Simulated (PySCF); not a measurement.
Indirect couplings

Geometry:
```csv
atom,x (Å),y (Å),z (Å)
Ga1,-0.123,-0.203,-0.718
N2,-0.134,-0.258,1.450
C3,0.511,0.872,2.113
H4,0.305,-1.138,1.720
H5,-1.113,-0.334,1.727
H6,0.471,0.811,3.213
H7,1.562,0.922,1.799
H8,0.025,1.803,1.790
C9,1.848,-0.218,-1.029
H10,2.066,-0.350,-2.102
H11,2.350,-1.047,-0.502
H12,2.332,0.723,-0.722
C13,-1.113,1.504,-1.010
H14,-1.354,1.619,-2.080
H15,-0.537,2.396,-0.716
H16,-2.075,1.527,-0.470
C17,-1.133,-1.896,-1.030
H18,-2.112,-1.902,-0.523
H19,-0.576,-2.791,-0.704
H20,-1.339,-2.025,-2.106
```

Indirect spin–spin couplings were computed at PBE/pcJ-1 (pcSseg-1 on Ga) (spin–dipole term only in couplings to heteroatoms) (PySCF) on a PBE0-D3(BJ)/def2-SVP structure, for the isolated molecule, without vibrational or relativistic corrections. Couplings are averaged over pairs made equivalent by symmetry, fast rotation or ring inversion, so a value needn't be that of the named pair in this geometry, while other rotamers aren't included; one pair stands for each set, and the list holds those of at least 1.5 Hz over up to four bonds.

Isotopes: ¹³C, ¹H, ¹⁵N.

```
    pair  bonds  J (Hz)
  N2, C3      1    -3.1
  N2, H4      1   -64.0
  C3, H6      1   130.9
 C9, H10      1   115.5
  N2, C9      2       ?
  C3, H4      2       ?
  H4, H5      2    -9.3
  H6, H7      2   -11.5
 C9, C13      2     7.3
H10, H11      2       ?
  H4, H6      3     8.1
```

Question: Estimate the withheld couplings, with signs.

Answer: 
- ²J(N2,C9) = -1.9 Hz
- ²J(C3,H4) = -1.9 Hz (angle at N2 111°)
- ²J(H10,H11) = -11.9 Hz (mean over equivalent pairs that range from -13.0 to -10.0 Hz in this conformer)

Relativistic effects of the heavier atoms present are left out.

Run time: the PBE/pcJ-1 Ga:pcSseg-1 indirect spin-spin coupling run behind this (20 atoms in its input) needed 71 s on one thread of Arm Neoverse V1, with a peak memory of 1.5 GiB. The host was shared, so the time is rough.
